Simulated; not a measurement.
A set of 12 reactions (ligand exchange), with CCSD(T)/CBS values in kJ/mol:

```json
{"reaction": "`[CH3][In]([F])[O][Si](O)(O)O` + `CO[SiH](C)O` → `CO[SiH](C)O[Si](O)(O)O` + `[CH3][In]([OH])[F]`", "ΔE": "35.0"}
{"reaction": "`P[Se][SiH2][SeH]` + H₂Se → `[SeH][SiH2][SeH]` + `P[SeH]`", "ΔE": "2.4"}
{"reaction": "`[CH3][Al]([Cl])[GaH2]` + H₂S → `[CH3][Al]([SH])[Cl]` + `[GaH3]`", "ΔE": "-90.7"}
{"reaction": "`[Cl][SnH]([Cl])[Cl]` + H₂Se → `[Cl][SnH]([Cl])[SeH]` + HCl", "ΔE": "2.9"}
{"reaction": "`C#CBBC` + H–F → `C#CBF` + `BC`", "ΔE": "-140.0"}
{"reaction": "`FC[SiH2][SiH2]F` + `OC[SeH]` → `F[SiH2]OC[SeH]` + `FC[SiH3]`", "ΔE": "-120.7"}
{"reaction": "`OC[SiH2]O` + `BN` → `BN[SiH2]CO` + H₂O", "ΔE": "45.7"}
{"reaction": "`[NH2][GeH2][CH2]F` + `N[SiH](O)F` → `[NH2][GeH2][O][SiH](N)F` + `CF`", "ΔE": "-88.9"}
{"reaction": "`[AlH2][C@H]1[SiH2][Si@@H]1S` + `N=CO` → `N=C[O][AlH2]` + `S[SiH]1C[SiH2]1`", "ΔE": "-75.5"}
{"reaction": "`O[SiH](S)CCl` + H–F → `O[SiH](F)S` + `CCl`", "ΔE": "-149.9"}
{"reaction": "`[CH3][GeH2][O]C=O` + HBr → `[CH3][GeH2][Br]` + `O=CO`", "ΔE": "-43.6"}
{"reaction": "`[SiH3][SiH2][GeH3]` + `SS` → `S[S][GeH3]` + `[SiH3][SiH3]`", "ΔE": "-22.4"}
```

Calculated with an electronic-structure code (gas phase, PBE0-D4/def2-TZVP geometries, no zero-point term in ΔE). CBS: MP2 limit from def2 TZ/QZ plus the TZ coupled-cluster correction, frozen cores. This one scheme is used for every species. Functionals use def2-TZVPP. B3LYP here is the variant with VWN-RPA as its local correlation; programs differ in this. Elements past krypton have def2 core potentials. For Br, Ga, Ge, In, Se, Sn outer-core shells are correlated without core-valence functions, which leaves a few kJ/mol of doubt a bond. Scalar relativity is left out up to krypton. Each species was taken in one conformer, which may not be the lowest. Close contacts that the SMILES don't draw, and that count in the energies: O···In 2.38 Å in `[CH3][In]([F])[O][Si](O)(O)O`.

**Question.** Give the mean, mean absolute and largest difference (level minus CCSD(T)/CBS, kJ/mol) for: PBE-D4, r2SCAN-D4, PBE0-D4, B3LYP-D4, ωB97X-V, ωB97M-V, B2PLYP, HF/def2-TZVPP, CCSD(T)/def2-TZVPP, HF/def2-QZVPP, MP2/def2-QZVPP, SCS-MP2/def2-QZVPP, MP2/CBS(def2), CCSD/CBS(def2). (An estimate is asked.)

**Answer.** Computed: 
```
             level   mean  mean absolute  largest
            PBE-D4    5.3            7.9     26.3
         r2SCAN-D4    0.2            3.4      7.7
           PBE0-D4    3.1            5.9     18.5
          B3LYP-D4   -2.2            4.3    -16.4
           ωB97X-V   -0.7            3.7      7.5
           ωB97M-V   -1.1            3.1     -7.9
            B2PLYP   -3.6            5.9    -13.2
     HF/def2-TZVPP  -11.7           15.9    -33.6
CCSD(T)/def2-TZVPP   -0.6            2.0     -5.5
     HF/def2-QZVPP  -12.2           16.6    -35.9
    MP2/def2-QZVPP   -2.6            3.4     -9.9
SCS-MP2/def2-QZVPP   -4.3            5.2    -10.3
     MP2/CBS(def2)   -2.2            3.6     -9.7
    CCSD/CBS(def2)   -1.3            1.8     -4.7
```

The largest T1 diagnostic in the set is 0.016, for `O=CO` (customary mark 0.02).

CCSD(T)/CBS is a level of theory with its own doubt, and the functionals carry their triple-zeta basis error, so these figures describe this set and don't rank the functionals.

Wall times of runs on species here (2 to 19 atoms): PBE-D4/def2-TZVPP single point (46 runs), 0.2 to 16 s each on 2 to 6 threads, plus one NVIDIA H100 GPU for 4 of the runs; B3LYP-D4/def2-TZVPP single point (46 runs), 0.25 to 24 s each on 2 to 6 threads, plus one NVIDIA H100 GPU for 4 of the runs; wB97X-V/def2-TZVPP single point (46 runs), 0.4 to 32 s each on 2 to 6 threads, plus one NVIDIA H100 GPU for 4 of the runs; CCSD(T)/def2-QZVPP single point (16 runs), 0.75 s to 9.2 min each on 2 threads, plus one NVIDIA H100 GPU for 3 of the runs; PBE0-D4/def2-TZVP relaxation (46 runs), 0.6 s to 4.5 min each on 2 to 6 threads, plus one NVIDIA H100 GPU for 5 of the runs; PBE0-D4/def2-TZVP vibrational analysis (41 runs), 0.8 s to 7.7 min each on 2 to 4 threads, plus one NVIDIA H100 GPU for 2 of the runs. They ran on various AMD EPYC, Arm Neoverse and Intel Xeon processors (where recorded). Some hosts and some GPUs were shared with other jobs. The program was a development build.
